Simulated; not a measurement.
Species: Cf I. Configuration: [Rn] 5f10 7s2 (the NIST ground configuration). All-electron calculation, Dirac Kohn-Sham, PBEsol, spin-unpolarised, spherical densities, point nucleus; open shells fill j = l - 1/2 first. Program: a radial shooting solver on a logarithmic mesh with Libxc functionals.

Normalised radial functions P(r) = r R(r) (large component), r in bohr:

r            5f5/2    7s1/2    6d3/2
0.0009955   0.0000   0.0237   0.0000
0.001393    0.0000   0.0285   0.0000
0.001934    0.0000   0.0333   0.0001
0.002706    0.0000   0.0377   0.0002
0.003787    0.0000   0.0406   0.0004
0.005257    0.0000   0.0401   0.0008
0.007356    0.0001   0.0340   0.0018
0.01029     0.0003   0.0195   0.0038
0.01429     0.0008  -0.0038   0.0081
0.02        0.0025  -0.0335   0.0167
0.02776     0.0073  -0.0568   0.0319
0.03884     0.0207  -0.0545   0.0565
0.05436     0.0543  -0.0097   0.0861
0.07546     0.1253   0.0578   0.1026
0.1056      0.2544   0.0813   0.0737
0.1478      0.4204  -0.0020  -0.0208
0.2051      0.5155  -0.1084  -0.1243
0.287       0.3736  -0.0579  -0.1159
0.3984     -0.0701   0.1216   0.0504
0.5575     -0.6430   0.1275   0.2115
0.7802     -0.9737  -0.1253   0.1345
1.083      -0.9167  -0.2576  -0.1454
1.516      -0.6389  -0.0357  -0.4192
2.104      -0.3615   0.3336  -0.5355
2.944      -0.1679   0.5570  -0.5101
4.12       -0.0656   0.5162  -0.4078
5.719      -0.0207   0.3079  -0.2704
8.003      -0.0044   0.1115  -0.1394
11.2       -0.0006   0.0223  -0.0525
15.55      0.0000   0.0022  -0.0136

5f5/2: eigenvalue -4.683 eV, 1 radial node at r = 0.382 bohr, <r> = 1.19 bohr, 90 % of the charge inside 1.93 bohr. 7s1/2: eigenvalue -4.014 eV, 6 radial nodes at r = 0.0136, 0.0571, 0.147, 0.320, 0.672, 1.57 bohr, <r> = 3.92 bohr, 90 % of the charge inside 5.80 bohr. 6d3/2 (empty): eigenvalue -1.054 eV, 3 radial nodes at r = 0.139, 0.367, 0.927 bohr, <r> = 3.61 bohr, 90 % of the charge inside 6.10 bohr.

Cost: the run behind this needed 0.34 s on one thread of Arm Neoverse N1. The host was shared, so the time is rough.
